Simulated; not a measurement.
Values are calculated unless marked as measured or tabulated.
The mean radii <r> (bohr) of the occupied orbitals of an atom or ion are listed with their occupations. Code: a radial shooting solver on a logarithmic mesh with Libxc functionals. Model: scalar-relativistic Kohn-Sham, r2SCAN, spin-unpolarised, spherical densities, finite nucleus; meta-GGA in the generalised Kohn-Sham scheme; Fermi nuclear charge, rms radius of each element as measured or else 0.836 A^(1/3) + 0.57 fm.

orbital  occ.      <r>
1s          2  0.01280
2s          2  0.05370
2p          6  0.05065
3s          2   0.1386
3p          6   0.1438
3d         10   0.1312
4s          2   0.2988
4p          6   0.3233
4d         10   0.3349
4f         14   0.3276
5s          2   0.6156
5p          6   0.6939
5d         10   0.8068
6s          2    1.357
6p          5    1.693
5f          8    1.259
7s          2    3.878
6d          1    3.204

Name the element and its charge.

Answer. Z = 96, curium, charge 0: Cm in [Hg] 5f8 6p5 6d1 7s2. The 1s radius gives Z: for a bare nucleus <r> = (2 gamma + 1)/(2Z) with gamma = sqrt(1 - (Z/c)^2), 0.01264 bohr for Z = 96, and screening makes it slightly larger (0.01280 here). The occupations add up to 96, and the charge is Z minus that.

Timing: the calculation behind this took 0.25 s on one thread (processor not recorded).
